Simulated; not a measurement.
Results of a calculation; reference values are marked as such.
Og I, configuration [Rn] 5f14 6d9 7s2 7p6 7d1 (a chosen configuration; the ground configuration is not known).

Code: a radial shooting solver on a logarithmic mesh with Libxc functionals. Model: scalar-relativistic Kohn-Sham, BP86, spin-unpolarised, spherical densities, point nucleus.

Energy parts (eV):
total: -1482915.35
kinetic: 2155120.45
electron-nucleus: -4129075.95
Hartree: 511870.72
exchange-correlation: -20830.56

Orbitals (lengths in bohr, moments of r in powers of bohr; <r^-3> diverges for s and p1/2; r(max) is where P^2 peaks; r(90%) holds 90 % of the orbital's charge):
orbital  occ.  eigenvalue (eV)    r(max)  <r^-3>  r(90%)
1s          2        -226095.1  0.004348       -  0.0168
2s          2        -47434.92   0.03019       -  0.0583
2p          6        -33532.80   0.02961  151700  0.0640
3s          2        -12880.70   0.08896       -   0.143
3p          6        -9212.928    0.1006   40930   0.164
3d         10        -7346.189   0.08396    3265   0.157
4s          2        -3801.019    0.1982       -   0.295
4p          6        -2622.961    0.2291   12170   0.344
4d         10        -1914.806    0.2325   921.9   0.363
4f         14        -1287.833    0.1950   216.2   0.353
5s          2        -1060.387    0.3929       -   0.567
5p          6        -664.3564    0.4619    3624   0.675
5d         10        -400.7570    0.5064   247.5   0.768
5f         14        -163.9520    0.5455   45.67   0.907
6s          2        -235.7960    0.7600       -    1.11
6p          6        -120.5507    0.9338   848.9    1.40
6d          9         -43.8179     1.141   42.69    1.85
7s          2         -35.0236     1.579       -    2.45
7p          6         -11.5254     2.174   113.7    3.64
7d          1          -0.7213     4.562  0.8782    11.7

The highest occupied level is 7d at -0.721 eV. Summed over all electrons, <r^2> = 148.6 bohr^2, which gives a Langevin (diamagnetic) susceptibility term of -118 x 10^-6 cm^3/mol. The density falls to 0.001 e/bohr^3 at r = 4.81 bohr.

Timing: the run behind this needed 0.24 s of wall time on one thread (processor not recorded).
